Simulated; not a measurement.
Reaction (formal exchange of groups at the Si–O bond): `F[SiH](Cl)[O][GeH3]` + `C[SiH3]` → `F[SiH](Cl)C[SiH3]` + `[OH][GeH3]`

Calculated with an electronic-structure code (gas phase, PBE0-D4/def2-TZVP geometries, no zero-point term in ΔE). CCSD(T)/CBS adds triple-zeta CCSD(T) − MP2 to the extrapolated MP2 energy (def2 sets, frozen cores). This one scheme is used for every species. Functionals use def2-TZVPP. B3LYP here is the variant with VWN-RPA as its local correlation; programs differ in this. For Ge outer-core shells are correlated without core-valence functions, which leaves a few kJ/mol of doubt a bond. Scalar relativity is left out up to krypton. One conformer a species, not always the lowest.

```
             level  ΔE (kJ/mol)  difference from CCSD(T)/CBS
            PBE-D4        111.7                        -13.5
         r2SCAN-D4        124.1                         -1.1
           PBE0-D4        116.8                         -8.4
          B3LYP-D4        128.0                          2.8
           ωB97X-V        124.2                         -1.0
           ωB97M-V        124.1                         -1.1
            B2PLYP        129.4                          4.2
               PBE        112.1                        -13.1
            r2SCAN        124.4                         -0.8
              PBE0        117.2                         -8.0
             B3LYP        128.6                          3.4
     HF/def2-TZVPP        145.9                         20.7
    MP2/def2-TZVPP        126.1                          0.9
SCS-MP2/def2-TZVPP        129.7                          4.5
   CCSD/def2-TZVPP        128.8                          3.6
CCSD(T)/def2-TZVPP        126.1                          0.9
     HF/def2-QZVPP        147.7                         22.5
    MP2/def2-QZVPP        126.2                          1.0
SCS-MP2/def2-QZVPP        129.7                          4.5
      HF/CBS(def2)        148.0                         22.8
     MP2/CBS(def2)        125.1                         -0.1
    CCSD/CBS(def2)        127.9                          2.7
       CCSD(T)/CBS        125.2                            0
```

Largest T1 diagnostic among the species: 0.011.

In def2-TZVPP, CCSD(T) changes the Hartree–Fock value by −19.8 kJ/mol (the triples alone add −2.7 kJ/mol) and MP2 changes it by −19.8 kJ/mol. From PBE to PBE0 (25 % exact exchange), in def2-TZVPP and without D4, ΔE moves by +5.1 kJ/mol.

CCSD(T)/CBS has its own doubt, a few kJ/mol and more with outer-core shells, so smaller differences from it don't rank the levels.

Wall times of runs on species here (6 to 11 atoms): PBE-D4/def2-TZVPP single point (4 runs), 0.4 to 3.1 s each; B97M-V/def2-TZVPP single point (3 runs), 1.1 to 9 s each; r2SCAN-D4/def2-TZVPP single point (4 runs), 0.75 to 6.5 s each; PBE0-D4/def2-TZVP relaxation (4 runs), 2.2 to 55 s each; MP2/def2-QZVPP single point (2 runs), 22 to 26 s each; CCSD(T)/def2-TZVPP single point (4 runs), 2.5 s to 3.6 min each. They ran on 4 threads of various Arm Neoverse and Intel Xeon processors. The hosts were shared with other jobs. The program was a development build.
